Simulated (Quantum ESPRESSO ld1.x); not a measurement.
Q: Rn XVI, configuration [Xe] 4f14 5d3. All-electron calculation, scalar-relativistic Kohn-Sham, revPBE, spin-unpolarised, spherical densities, point nucleus. Program: ld1.x of Quantum ESPRESSO 7.5. Some entries of the table are withheld. Estimate them.

orbital,occ.,eigenvalue (eV),<r> (bohr)
1s,2,-98953.5,0.01503
2s,2,(1),0.06321
2p,6,-15523.0,0.05799
3s,2,-4699.07,0.1630
3p,6,-3924.75,0.1659
3d,10,-3185.76,0.1505
4s,2,(2),0.3559
4p,6,-1085.06,0.3807
4d,10,(3),(4)
4f,14,-503.644,0.4018
5s,2,(5),0.7423
5p,6,-395.215,0.8192
5d,3,(6),0.9288
6s,0,-235.575,1.372
6p,0,-205.284,1.510

A: 
(1) 2s eigenvalue (eV): -18262.3
(2) 4s eigenvalue (eV): -1339.01
(3) 4d eigenvalue (eV): -806.903
(4) 4d <r> (bohr): 0.3969
(5) 5s eigenvalue (eV): -474.847
(6) 5d eigenvalue (eV): -303.006

Cost: the calculation behind this took 0.77 s of wall time on one thread (processor not recorded).
